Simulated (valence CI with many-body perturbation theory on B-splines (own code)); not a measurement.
The numbers below are computed, except where a source is named.
# Og³⁶⁺: magnetic and hyperfine properties of the levels

Level of theory: relativistic CI+MBPT: four valence electrons over a frozen Dirac-Fock core [Xe] 4f14 5d10, radial functions for each j: 8 s, 8 p, 9 d, 9 f, 6 g, 3 h, 2 i, with the one-electron correlation potential Σ1 (screened to all orders), the two-electron term Σ2, the three-electron term Σ3, Breit, model QED; selected single and double excitations, second order for the rest (own B-spline code, finite nucleus).

The last digits are not significant, and no measured levels were compared; by estimate large intervals hold to a few tenths of a per cent, small ones and those within an open d or f shell to about a per cent. Core correlation moves these levels by up to 15000 cm⁻¹, and in measured spectra 5 to 20 % of such shifts remained as error; rates that hang on mixing are uncertain with them. The start configuration was taken from a lighter ion of the sequence.

A/g_I is the dipole constant over the nuclear g factor μ/I (μ in nuclear magnetons, uniformly magnetised nucleus), B/Q the quadrupole constant per barn. Both hold the static response of the core; the bare values leave it out. Large factors of s and p1/2 electrons are usually good to 5 to 10 %; those of open d and f shells near neutrality can be off by tens of per cent, and small factors of p3/2, d and f electrons come from cancelling terms and can be off by a factor of two or in sign, in half-filled shells by more. B is blank for J = 1/2, where it vanishes, and for nearly pure S terms. Energies count from the lowest level. Levels with J = 0 are left out.

Levels are named by their leading jj configuration (3d3/2^4 stands for four electrons in 3d with j = 3/2), which in mixed levels can hold well under half, so a name can repeat and another be missing. Letters in brackets count levels of one name in rising energy.

```csv
Level,E (eV),g,A/g_I (MHz),A/g_I bare,B/Q (MHz/b),B/Q bare
(5f5/2^4) J=4,0.000,0.783,9160,8200,-8020,-6070
(5f5/2^4) J=2,2.766,0.853,7990,8350,6720,5200
(5f5/2^3 5f7/2) J=5 [a],10.608,0.947,5950,6420,-5540,-4280
(5f5/2^3 5f7/2) J=4 [a],12.245,0.952,5780,6830,-7640,-5540
(5f5/2^3 5f7/2) J=1 [a],12.793,0.266,19500,15400,1600,1130
(5f5/2^3 5f7/2) J=6 [a],13.405,0.968,5510,6430,17.4,-209
(5f5/2^3 5f7/2) J=3 [a],13.754,0.947,5960,7020,-7380,-5340
(5f5/2^3 5f7/2) J=2 [a],13.865,0.783,9250,8700,-3460,-2350
(5f5/2^3 5f7/2) J=7,13.913,0.983,5160,6350,5930,3940
(5f5/2^3 5f7/2) J=3 [b],14.199,1.075,3590,5160,8440,6210
(5f5/2^3 5f7/2) J=8,14.273,0.994,4970,6310,12100,8170
(5f5/2^3 5f7/2) J=2 [b],15.122,1.299,-967,3010,-2970,-2700
(5f5/2^3 5f7/2) J=5 [b],16.281,1.049,3870,5530,2080,772
(5f5/2^3 5f7/2) J=4 [b],17.821,1.111,2670,4820,11400,7920
(5f5/2^3 5f7/2) J=1 [b],18.985,1.496,-4570,-674,2960,2060
(5f5/2^3 5f7/2) J=4 [c],20.453,1.083,3210,5220,2830,1760
(5f5/2^3 5f7/2) J=6 [b],20.847,1.048,3920,5710,12200,8250
(5f5/2^3 6s) J=4,21.782,0.687,-333000,-317000,1090,913
(5f5/2^3 5f7/2) J=3 [c],22.043,1.140,2040,4340,1860,1040
(5f5/2^3 5f7/2) J=5 [c],22.045,1.105,2780,5280,18400,13200
(5f5/2^3 5f7/2) J=2 [c],22.080,1.253,-9.51,2790,8330,6020
(5f5/2^2 5f7/2^2) J=6 [a],22.940,1.017,4630,5500,-2870,-2200
(5f5/2^3 6s) J=5,23.538,0.953,332000,318000,771,669
(5f5/2^2 5f7/2^2) J=7 [a],24.513,1.049,3930,5410,1350,642
(5f5/2^2 5f7/2^2) J=8 [a],25.266,1.062,3660,5410,6250,3890
(5f5/2^2 5f7/2^2) J=4 [a],25.315,1.002,4830,6190,-7560,-5270
(5f5/2^2 5f7/2^2) J=5 [a],25.522,1.079,3440,4850,-2350,-2080
(5f5/2^2 5f7/2^2) J=2 [a],25.733,0.975,5460,6330,2040,1250
(5f5/2^2 5f7/2^2) J=3 [a],25.981,0.961,5750,6430,-5690,-4130
(5f5/2^3 6s) J=1,25.990,0.446,-840000,-802000,-149,-137
(5f5/2^2 5f7/2^2) J=1,26.557,1.012,4430,5980,-974,-814
(5f5/2^3 6s) J=2 [a],26.710,1.155,819000,784000,1020,724
(5f5/2^2 5f7/2^2) J=2 [b],26.717,1.309,-1040,1970,661,454
(5f5/2^2 5f7/2^2) J=9,27.214,1.034,4230,5640,17000,12100
(5f5/2^2 5f7/2^2) J=4 [b],27.309,1.206,977,3290,3450,2010
(5f5/2^2 5f7/2^2) J=8 [b],27.485,1.013,4640,5840,8870,6590
(5f5/2^2 5f7/2^2) J=2 [c],27.900,0.745,9790,9560,66.9,454
(5f5/2^2 5f7/2^2) J=5 [b],27.918,1.037,4140,5880,-2520,-1840
```

Run time: the run behind this needed 7 min of wall time on one thread of Arm Neoverse V1. The host was shared with other jobs, which can slow a run.
